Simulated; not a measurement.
Reactions of BH3S (`BS`).

Isolated molecules relaxed with PBE0-D4/def2-TZVP; ΔE leaves out vibrations. CCSD(T)/CBS is the MP2 limit (def2-TZVPP, def2-QZVPP) plus CCSD(T) − MP2 in def2-TZVPP, frozen cores. Small cases extrapolate CCSD(T) itself. DFT in def2-TZVPP. Open shells (•) are unrestricted, without spin–orbit coupling. For Ge, Se outer-core shells are correlated without core-valence functions, so the limit isn't a true one: a few kJ/mol of doubt a bond, and 10 to 20 or more in all where bonds break to atoms. Scalar relativity is left out up to krypton. One conformer a species, not always the lowest.

| reaction | MP2/CBS(def2) (kJ/mol) | r2SCAN-D4 (kJ/mol) | CCSD(T)/CBS(def2) (kJ/mol) |
| --- | --- | --- | --- |
| `BS` + `CCNC` → `BN(C)CC` + H₂S | -58 | -52 | -58 |
| `BS` + `F[C](F)F`• → `[BH]S`• + `FC(F)F` | -17 | -9 | -15 |
| `BS` + `CC([SiH3])BCl` → `SBBCl` + `CC[SiH3]` | 42 | 33 | 35 |
| `BS` + `CC[SiH2][SeH]` → `SB[SiH2][SeH]` + `CC` | 9 | 1 | 5 |
| `BS` + `C[O][Ge][SH]` → `COBS` + `[SH][GeH]` | -29 | -34 | -35 |
| `BS` + `CCC#CCCCCC` → `CCCBS` + `CCC#CCC` | -37 | -42 | -36 |
| `BS` + `F[SiH2][SeH]` → `B[Se][SiH2]F` + H₂S | 10 | 19 | 12 |
| `BS` + H• → `[BH]S`• + H₂ | 16 | -11 | 3 |
| `BS` + `O[SiH](O)F` → `BO[SiH](O)F` + H₂S | -29 | -26 | -31 |
| `BS` + `CC(O)[SeH]` → `B[Se]C(C)O` + H₂S | -16 | -14 | -14 |

Largest T1 diagnostic: 0.018, for `[BH]S`•.

Extrapolated directly: `BS` + H• → `[BH]S`• + H₂.

Wall times of runs on species here (2 to 25 atoms): PBE0-D4/def2-TZVPP single point (26 runs), 0.05 to 10 s each on 2 to 4 threads, plus one NVIDIA H100 GPU for 2 of the runs; CCSD(T)/def2-TZVPP single point (26 runs), 0.1 s to 14 min each on 2 to 4 threads, plus one NVIDIA H100 GPU for 3 of the runs. They ran on various AMD EPYC, Arm Neoverse and Intel Xeon processors (where recorded). Some hosts and some GPUs were shared with other jobs. The program was a development build.
